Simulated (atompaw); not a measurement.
Pseudopotential generation for As (Z = 33): PAW (atompaw), PBE, scalar-relativistic.

```
Element                 : arsenic (As)
Generator               : atompaw 4.2.0.5
Type                    : PAW
Functional              : PBE
Relativity              : scalar-relativistic
Frozen core             : [Ar]
Valence charge          : 15
Reference configuration : 3d10 4s2 4p2 (charge +1)
Partial waves           : 4s (bound); 4s channel at -1.4 Ry; 4p (bound); 4p channel at -0.7 Ry; 3d (bound); 3d channel at -1.25 Ry
Local potential         : ultrasoft scheme with l = 3 at 0 Ry, radius 1.35 bohr
Core correction         : smooth core density matched at 1.05 bohr
Augmentation charge     : besselshape compensation charge, radius 1.65 bohr; PAW radius 1.65 bohr; waves and projectors: bloechl
```

**Question.** Does this generation succeed?

**Answer.** No. atompaw 4.2.0.5 stopped with "atompaw: The overlap operator has at least one negative eigenvalue!": the overlap operator built from these waves and projectors is not positive definite.

Time and hardware: the atompaw run behind this lasted 2.6 s of wall time on one thread (processor not recorded).
